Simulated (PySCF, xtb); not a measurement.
C3H7BN2, SMILES NB1C=CCN1. Other conformers were not sampled.

Harmonic wavenumbers (cm⁻¹) from GFN2-xTB run with xtb at its own minimum, in rising order: 176, 286, 308, 363, 460, 488, 531, 560, 729, 733, 807, 846, 912, 974, 981, 1073, 1113, 1134, 1204, 1228, 1302, 1320, 1450, 1473, 1541, 1634, 2837, 2882, 3069, 3089, 3498, 3519, 3562.

Question: What does PBE-D3(BJ)/def2-SVP run with PySCF give at its own minimum? (Estimate from the structure and the level; the computed values follow.)

Answer: 166, 262, 307, 331, 402, 487, 563, 579, 698, 753, 803, 834, 923, 947, 959, 1031, 1078, 1137, 1188, 1237, 1307, 1327, 1402, 1467, 1553, 1593, 2895, 2916, 3100, 3127, 3546, 3584, 3647. Paired by order, the mean absolute difference is 27 cm⁻¹ and the zero-point energies are 65.9 and 66.0 kcal/mol.
